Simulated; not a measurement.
input.yaml

```yaml
crystal:
  periodic: [false, false, false]
  atoms:
    - { symbol: Ga, position_ang: [0.0, 0.0, 0.0] }
    - { symbol: Cl, position_ang: [0.0, 0.0, 2.49] }
    - { symbol: Cl, position_ang: [1.9398, 0.0, -1.12] }
    - { symbol: Cl, position_ang: [-1.9398, 0.0, -1.12] }
    - { symbol: F, position_ang: [0.0, 0.0, 4.29] }
magnetization:
  spin_polarized: true
  initial_magnetization: 1
basis:
  gaussian: { orbitals: def2-SVP }
hamiltonian:
  xc: pbe0
  dispersion: d4
relax:
  f_tol: 0.15
  max_steps: 25
  restrain:
    - { distance: [1, 4], at: 1.5, k: 30.0 }
    - { distance: [0, 1], at: 3.44, k: 30.0 }
```

Launched with:

```bash
$ dft run input.yaml --threads 4 --pin off --max-ram 5120MiB --backend cpu --events-out ev --progress --plain --runs-dir out
```

Hardware: 4 threads of Arm Neoverse V1, on a shared host.

Q: Roughly how long does this run take, and how much memory?

A: 18 s, with a peak of 0.36 GiB, for 6 ionic steps.
